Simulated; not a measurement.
```yaml
crystal:
  periodic: [false, false, false]
  atoms:
    - {symbol: C, position_ang: [-0.717691, -1.740714, 2.801275]}
    - {symbol: C, position_ang: [-1.396564, -1.221173, 1.551401]}
    - {symbol: C, position_ang: [-2.902985, -1.367856, 1.592609]}
    - {symbol: O, position_ang: [-1.078169, 0.146880, 1.395947]}
    - {symbol: Ti, position_ang: [-0.263164, 1.390189, 0.474617]}
    - {symbol: D, position_ang: [1.348480, 2.301920, 1.695398]}
    - {symbol: Cl, position_ang: [-1.717081, 2.921160, -0.205496]}
    - {symbol: O, position_ang: [0.472755, 0.661723, -0.919583]}
    - {symbol: C, position_ang: [1.283060, 0.488892, -2.063930]}
    - {symbol: C, position_ang: [1.178231, 1.719227, -2.939733]}
    - {symbol: C, position_ang: [2.700552, 0.192209, -1.622747]}
    - {symbol: H, position_ang: [0.362801, -1.599892, 2.741369]}
    - {symbol: H, position_ang: [-0.922979, -2.806132, 2.927152]}
    - {symbol: H, position_ang: [-1.087083, -1.208617, 3.680692]}
    - {symbol: H, position_ang: [-1.002818, -1.753842, 0.675306]}
    - {symbol: H, position_ang: [-3.177243, -2.421622, 1.678734]}
    - {symbol: H, position_ang: [-3.355338, -0.964119, 0.685436]}
    - {symbol: H, position_ang: [-3.311235, -0.830441, 2.451372]}
    - {symbol: H, position_ang: [0.876752, -0.377365, -2.600520]}
    - {symbol: H, position_ang: [1.585935, 2.589918, -2.420347]}
    - {symbol: H, position_ang: [1.740711, 1.572413, -3.864317]}
    - {symbol: H, position_ang: [0.137409, 1.924641, -3.194080]}
    - {symbol: H, position_ang: [2.730966, -0.694978, -0.988139]}
    - {symbol: H, position_ang: [3.104818, 1.035735, -1.058557]}
    - {symbol: H, position_ang: [3.336479, 0.017542, -2.493357]}
basis:
  gaussian: {orbitals: aug-pcseg-2, final_grid: {core_spheres: 5, valence_spheres: 4, degree: 11}}
hamiltonian: {xc: {name: wB97X}, pseudopotentials: {relativity: none}}
```

```sh
$ dft run in.yaml --threads 11 --pin off --events-out ev --progress --plain --max-ram 174080MiB --backend cpu
```

Shortened log:

```
Error: YAML parse error: error: line 9 column 16: `D` is not an element symbol (H … Og, case-exact)
 7 |     - {symbol: O, position_ang: [-1.078169, 0.146880, 1.395947]}
 8 |     - {symbol: Ti, position_ang: [-0.263164, 1.390189, 0.474617]}
 9 |     - {symbol: D, position_ang: [1.348480, 2.301920, 1.695398]}
10 |     - {symbol: Cl, position_ang: [-1.717081, 2.921160, -0.205496]}
11 |     - {symbol: O, position_ang: [0.472755, 0.661723, -0.919583]}
```

(1) What is wrong with this run?

## Answers

(1) An element symbol is wrong. The program refused the input.
